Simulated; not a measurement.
Reactions of `CS[AsH2]`.

Calculated with an electronic-structure code (gas phase, PBE0-D4/def2-TZVP geometries, no zero-point term in ΔE). CCSD(T)/CBS adds triple-zeta CCSD(T) − MP2 to the extrapolated MP2 energy (def2 sets, frozen cores). This one scheme is used for every species, atoms too. DFT in def2-TZVPP. No spin–orbit coupling; open shells (•) take unrestricted orbitals. Spin–orbit coupling would lower the free atoms: a little for C, S. For As, Ge outer-core shells are correlated without core-valence functions, so the limit isn't a true one: a few kJ/mol of doubt a bond, and 10 to 20 or more in all where bonds break to atoms. Scalar relativity is left out up to krypton. Each species was taken in one conformer, which may not be the lowest.

```csv
reaction,CCSD(T)/CBS(def2) (kJ/mol)
`CS[AsH2]` + `N[SiH3]` → `[SiH3]N[AsH2]` + CH₃SH,47
`CS[AsH2]` + `S[S][GeH3]` → `[GeH3][S]S[AsH2]` + CH₃SH,-7
`CS[AsH2]` + `CN[SiH3]` → `CN([SiH3])[AsH2]` + CH₃SH,46
`CS[AsH2]` → As• + C• + 5 H• + S•,2449
`CS[AsH2]` + H₂ → arsine + CH₃SH,-3
`CS[AsH2]` + CH₃OH → `CO[AsH2]` + CH₃SH,?
`CS[AsH2]` + H₂O → `O[AsH2]` + CH₃SH,?
```

Fill in the missing values. (Best estimate.)

The calculation gave: `CS[AsH2]` + CH₃OH → `CO[AsH2]` + CH₃SH: +41.1 kJ/mol; `CS[AsH2]` + H₂O → `O[AsH2]` + CH₃SH: +56.5 kJ/mol.

Largest T1 diagnostic: 0.013, for `[GeH3][S]S[AsH2]`.

Wall-clock times of runs on species here (2 to 12 atoms): PBE0-D4/def2-TZVPP single point (14 runs), 0.05 to 11 s each; PBE0-D4/def2-TZVP vibrational analysis (13 runs), 0.15 s to 3.4 min each. They ran on 2 to 4 threads of various AMD EPYC, Arm Neoverse and Intel Xeon processors (where recorded). Some hosts were shared with other jobs. The program was a development build.
